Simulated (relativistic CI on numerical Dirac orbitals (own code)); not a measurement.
Calculated at this level of theory: Dirac-Coulomb-Breit CI, separate exchange-only KLI orbitals for each configuration, QED by a radiative potential, unscaled Slater integrals (own radial code, finite nucleus).

The strongest absorption lines from the ground level of an ion, among the configurations computed and to levels below about 726 eV (vacuum wavelength in nm, gf): 2.1224 (6), 2.1314 (3.5), 2.1357 (0.42), 2.1372 (0.56), 2.1634 (6.2), 2.5231 (0.45), 2.5952 (0.31), 2.9328 (0.4).

Which ion is it?
A. Sg⁶⁵⁺
B. Cn⁷¹⁺
C. Cn⁷³⁺
D. Og⁷⁷⁺

B. Cn⁷¹⁺ has 41 electrons and the ground level 4s²4p⁶4d⁵ ²D5/2; the strongest line goes to 4s²4p⁶4d⁴4f ²F°7/2. The pattern of lines fixes the number of electrons, and along that sequence the line energies rise steadily with the charge (about as its square where n changes within one kind of shell, about linearly where n is kept but much faster in heavy ions where fine structure, which grows about as Z⁴, sets the gap, and irregularly where shells cross), which fixes Z. Configurations outside the model, such as inner-shell arrays, can give stronger lines. At this charge energies of transitions that change n are usually good to better than 1 %, and those within a shell (Δn = 0) to a few per cent.

LS names give the leading component of a level, which can be under half, so a name can repeat, a term be missing and a line seem to break the LS rules.

Time and hardware: the calculation behind this took 0.87 s of wall time on one thread of Intel Xeon 6975P-C (Granite Rapids). The host was shared with other jobs.
